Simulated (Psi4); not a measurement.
magnesium atom (Mg), singlet. Base run: SVWN/aug-cc-pVDZ run with Psi4.

The Psi4 input:
```
memory 2 GB

molecule {
0 1
  Mg    0.00000000    0.00000000    0.00000000
}

set basis aug-cc-pvdz

energy('svwn')
print_variables()
```

Each row names what was changed in the base input (with any setting that the change needs).

```
change                                                   ΔE vs base (mEh)  basis functions  orbitals kept  SCF cycles
-------------------------------------------------------  ----------------  ---------------  -------------  ----------
base                                                                0.000               27             27           6
s_orthogonalization = partialcholesky                               0.000               27             27           6
s_tolerance = 1e-3 (with s_orthogonalization canonical)             0.000               27             27           6
puream = off                                                          ___              ___            ___           7
s_tolerance = 1e-6 (with s_orthogonalization canonical)             0.000               27             27           6
s_tolerance = 1e-4 (with s_orthogonalization canonical)             0.000               27             27           6
s_tolerance = 1e-2 (with s_orthogonalization canonical)             0.000               27             27           6
s_orthogonalization = symmetric                                     0.000               27             27           6
s_tolerance = 1e-5 (with s_orthogonalization canonical)             0.000               27             27           6
```

Q: Fill in the missing entries.

A: 
- puream = off, ΔE vs base (mEh): -3.198
- puream = off, basis functions: 29
- puream = off, orbitals kept: 29
